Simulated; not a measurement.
Reactions of `[CH3][GaH][Se]C`.

Gas-phase electronic energies from the program, PBE0-D4/def2-TZVP geometries. CCSD(T)/CBS is the MP2 limit (def2-TZVPP, def2-QZVPP) plus CCSD(T) − MP2 in def2-TZVPP, frozen cores. This one scheme is used for every species. DFT in def2-TZVPP. B3LYP here is the variant with VWN-RPA as its local correlation; programs differ in this. For Ga, Ge, Se outer-core shells are correlated without core-valence functions, which leaves a few kJ/mol of doubt a bond. Scalar relativity is left out up to krypton. Each species was taken in one conformer, which may not be the lowest. Close contacts that the SMILES don't draw, and that count in the energies: S···Ga 2.84 Å in `[CH3][GaH][SiH2]S`.

```
                                                                   reaction  HF/CBS(def2) (kJ/mol)  PBE-D4 (kJ/mol)  B3LYP-D4 (kJ/mol)  PBE0-D4 (kJ/mol)  CCSD(T)/CBS(def2) (kJ/mol)
`[CH3][GaH][Se]C` + `CO[SiH](Cl)OC` → `CO[Si](Cl)(OC)[Se]C` + `[CH3][GaH2]`                     64               45                 48                46                          50
         `[CH3][GaH][Se]C` + `[F][GeH3]` → `C[Se][GeH2][F]` + `[CH3][GaH2]`                     51               50                 51                51                          54
      `[CH3][GaH][Se]C` + `O[SiH2]OCF` → `C[Se][SiH2]O` + `[CH3][GaH][O]CF`                     91               68                 77                74                          78
          `[CH3][GaH][Se]C` + `FB[SiH2]S` → `[CH3][GaH][SiH2]S` + `C[Se]BF`                     29              -15                  0                -9                          -3
            `[CH3][GaH][Se]C` + `FB(F)Cl` → `[CH3][GaH][Cl]` + `C[Se]B(F)F`                    -12               -2                 -4                -3                          -3
        `[CH3][GaH][Se]C` + `CC(Cl)B(F)F` → `C[Se][GaH][Cl]` + `CC(C)B(F)F`                   -173             -145               -152              -154                        -152
                           `[CH3][GaH][Se]C` + `BS` → `BSC` + `C[Se][GaH2]`                     36               34                 38                37                          43
```

Largest T1 diagnostic: 0.015, for `BS`.

Wall-clock times of runs on species here (4 to 17 atoms): PBE-D4/def2-TZVPP single point (21 runs), 0.66 to 23 s each on 2 to 4 threads, plus one NVIDIA H100 GPU for 2 of the runs; PBE0-D4/def2-TZVP vibrational analysis (15 runs), 8 s to 3.6 min each on 2 to 4 threads, plus one NVIDIA H100 GPU for one of the runs. They ran on various AMD EPYC, Arm Neoverse and Intel Xeon processors (where recorded). Some hosts and some GPUs were shared with other jobs. The program was a development build.
